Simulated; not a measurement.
Program: an electronic-structure code.

Input file:

```yaml
crystal:
  periodic: [false, false, false]
  atoms:
    - { symbol: B, position_ang: [0.011979, -0.417169, -0.173039] }
    - { symbol: F, position_ang: [-0.151971, -0.21718, 1.157454] }
    - { symbol: H, position_ang: [1.100963, -0.252685, -0.673068] }
    - { symbol: O, position_ang: [-1.03254, -0.805338, -0.932009] }
    - { symbol: H, position_ang: [-1.858424, -0.904329, -0.419081] }
    - { symbol: Br, position_ang: [-0.293152, 3.216274, 1.617727] }
    - { symbol: H, position_ang: [-0.131456, 1.791427, 1.737815] }
basis:
  gaussian: { orbitals: def2-SVP }
hamiltonian:
  xc: pbe
neb:
  order_check: false
  images: 5
  f_tol: 0.5
  max_iterations: 8
  final_atoms:
    - { symbol: B, position_ang: [-0.21333284, 0.48104799, -0.32398226] }
    - { symbol: F, position_ang: [0.02538825, -0.1038478, 2.22308831] }
    - { symbol: H, position_ang: [0.86926171, -0.0093642, -0.54856696] }
    - { symbol: O, position_ang: [-1.40423582, -0.10026617, -0.55169839] }
    - { symbol: H, position_ang: [-1.31070531, -1.03102672, -0.82858511] }
    - { symbol: Br, position_ang: [-0.26051248, 2.34834669, 0.2642811] }
    - { symbol: H, position_ang: [-0.06046451, 0.8261102, 2.08126232] }
  initial_path: idpp
  optimiser: cg
```

Run as:

```bash
$ dft run input.yaml --threads 2 --pin off --max-ram 3072MiB --backend cpu --events-out ev --progress --plain --runs-dir out
```

Question: What does the program answer?

Answer: The program refused the input.

```
Error: YAML parse error: error: line 29 column 14: unknown variant `cg`, expected one of quadratic_models, fire, lbfgs
  --> <input>:29:14
   |
27 |     - { symbol: H, position_ang: [-0.06046451, 0.8261102, 2.08126232] }
28 |   initial_path: idpp
29 |   optimiser: cg
   |              ^ unknown variant `cg`, expected one of quadratic_models, fire, lbfgs
```

Time and hardware: the PBE/def2-SVP path search behind this (7 atoms in its input) lasted 0.02 s of wall time on 2 threads of Arm Neoverse V1. The host was shared with other jobs. The program was a development build.
